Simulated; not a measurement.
Series: H-ended Si [110] rods of face-fused adamantane cages. All species are isolated molecules in the gas phase. Each species was relaxed from one start; no search for lower structures was made at this level.

The HOMO from two functionals at the same geometries (PBE-D3(BJ)/def2-SVP), both: PBE-D3(BJ)/def2-SVP and PBE0-D3(BJ)/def2-SVP.

| species | PBE-D3(BJ)/def2-SVP (eV) |
|---|---|
| Si10H16 rod of 1 cage | -6.78 |
| Si14H20 rod of 2 cages | -6.34 |
| Si18H24 rod of 3 cages | -6.16 |
| Si22H28 rod of 4 cages | -5.97 |
| Si30H36 rod of 6 cages | -5.74 |

What does PBE0-D3(BJ)/def2-SVP give for each?


- Si10H16 rod of 1 cage: -7.86
- Si14H20 rod of 2 cages: -7.34
- Si18H24 rod of 3 cages: -7.13
- Si22H28 rod of 4 cages: -6.91
- Si30H36 rod of 6 cages: -6.63
Over these rows, drawn at random from the members with no instability flagged (it was tested for open shells, ions and some series alone), PBE minus PBE0-D3(BJ): mean +0.97 eV, from +0.89 eV to +1.08 eV.
